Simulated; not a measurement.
Reactions of `N#[C][Ge]([F])([F])[F]`.

Calculated with an electronic-structure code (gas phase, PBE0-D4/def2-TZVP geometries, no zero-point term in ΔE). CCSD(T)/CBS adds triple-zeta CCSD(T) − MP2 to the extrapolated MP2 energy (def2 sets, frozen cores). This one scheme is used for every species, atoms too. DFT in def2-TZVPP. No spin–orbit coupling; open shells (•) take unrestricted orbitals. Spin–orbit coupling would lower the free atoms: a little for C, F; clearly for Ge. def2 core potentials past Kr. Bonds to Ge, I are less sure, by a few kJ/mol each and by 10 to 20 or more in all where they break to atoms, as the def2 sets lack core-valence functions. Scalar relativity is left out up to krypton. Each species was taken in one conformer, which may not be the lowest.

```csv
reaction,ωB97X-V (kcal/mol),PBE-D4 (kcal/mol),CCSD(T)/CBS(def2) (kcal/mol)
`N#[C][Ge]([F])([F])[F]` → F• + `N#[C][Ge]([F])[F]`•,130.0,127.7,133.3
`N#[C][Ge]([F])([F])[F]` + HI → `[F][Ge]([F])([F])[I]` + `C#N`,-19.0,-20.4,-19.4
`N#[C][Ge]([F])([F])[F]` → C• + 3 F• + Ge• + N•,619.3,641.8,618.6
`N#[C][Ge]([F])([F])[F]` + `C#N` → `N#[C][Ge]([F])([F])[C]#N` + H–F,16.0,13.9,13.8
`N#[C][Ge]([F])([F])[F]` + `O=C=N[Si](F)(Cl)Cl` → `O=C=[N][Ge]([F])([F])[F]` + `N#C[Si](F)(Cl)Cl`,6.2,6.1,6.1
`N#[C][Ge]([F])([F])[F]` + CH₄ → `[CH3][Ge]([F])([F])[C]#N` + H–F,11.2,9.5,8.4
`N#[C][Ge]([F])([F])[F]` + `C[SiH](O)F` → `N#[C][GeH]([F])[F]` + `C[Si](O)(F)F`,-27.4,-26.7,-28.6
`N#[C][Ge]([F])([F])[F]` + ethane → `CCC#N` + `[F][GeH]([F])[F]`,-2.9,-3.6,-1.8
`N#[C][Ge]([F])([F])[F]` + `C[SiH](N)N` → `[F][GeH]([F])[F]` + `C[SiH](N)NC#N`,1.2,-1.3,4.4
`N#[C][Ge]([F])([F])[F]` + HCl → `N#[C][Ge]([F])([F])[Cl]` + H–F,-1.6,-3.5,-3.1
```

Largest T1 diagnostic: 0.015, for `N#[C][Ge]([F])[F]`•.

Wall-clock times of runs on species here (2 to 13 atoms): PBE-D4/def2-TZVPP single point (22 runs), 0.2 to 4.8 s each; wB97X-V/def2-TZVPP single point (22 runs), 0.4 to 23 s each; PBE0-D4/def2-TZVP relaxation (22 runs), 0.65 to 80 s each; PBE0-D4/def2-TZVP vibrational analysis (20 runs), 1.2 s to 3.1 min each. They ran on 2 to 4 threads of various AMD EPYC, Arm Neoverse and Intel Xeon processors (where recorded). Some hosts were shared, so the times are rough. The program was a development build.
